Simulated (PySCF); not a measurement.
Isomers of C5H9F3Ge and their computed core-level spectra.

Theory: delta-SCF UKS SCAN, pcX-2 on the ionised atom, pcseg-1 elsewhere, spin-free X2C in PySCF. Geometries: PBE0-D3(BJ)/def2-SVP; isolated species, one conformer each.

Line lists (1s up to Mg, 2p3/2 beyond, nothing for Ge; areas count atoms within a level, one atom standing for each set equivalent by bonding):
1. C 1s: 290.29 (area 1), 290.73 (area 1), 290.78 (area 1), 290.92 (area 1), 297.78 (area 1) eV; F 1s: 693.55 eV
2. C 1s: 290.19 (area 2), 290.82 (area 1), 291.42 (area 1), 297.74 (area 1) eV; F 1s: 693.66 eV
3. C 1s: 290.44 (area 1), 290.66 (area 1), 290.72 (area 2), 297.13 (area 1) eV; F 1s: 693.51 eV

Structures:
A. `F[C](F)(F)[GeH2][CH]1CCC1`
B. `FC(F)(F)[C@@H]1CC[CH2][GeH2]1`
C. `CC1(C(F)(F)F)[CH2][GeH2][CH2]1`

Q: Which list belongs to which compound?

A: 
- 1 = B: no other candidate has these counts of sites. C 1s: 290.29 sp3 carbon bound to germanium, 290.73 ring CH2 carbon, 290.78 sp3 carbon bound to germanium, 290.92 ring CH2 carbon, 297.78 CF3 carbon; F 1s: 693.55 fluorine of a CF3 group (×3).
- 2 = C: another candidate has the same counts of sites, so positions decide. C 1s: 290.19 sp3 carbon bound to germanium (×2), 290.82 methyl carbon, 291.42 four-membered-ring carbon, 297.74 CF3 carbon; F 1s: 693.66 fluorine of a CF3 group (×3).
- 3 = A: another candidate has the same counts of sites, so positions decide. C 1s: 290.44 sp3 carbon bound to germanium, 290.66 four-membered-ring carbon, 290.72 four-membered-ring carbon (×2), 297.13 CF3 carbon; F 1s: 693.51 fluorine of a CF3 group (×3).

Timing: 3 timed runs behind this (inputs of 18 atoms) needed 96 s to 2 min of wall time each, on one thread of Arm Neoverse V1 or Arm Neoverse V2. The hosts were shared with other jobs, which can slow a run.
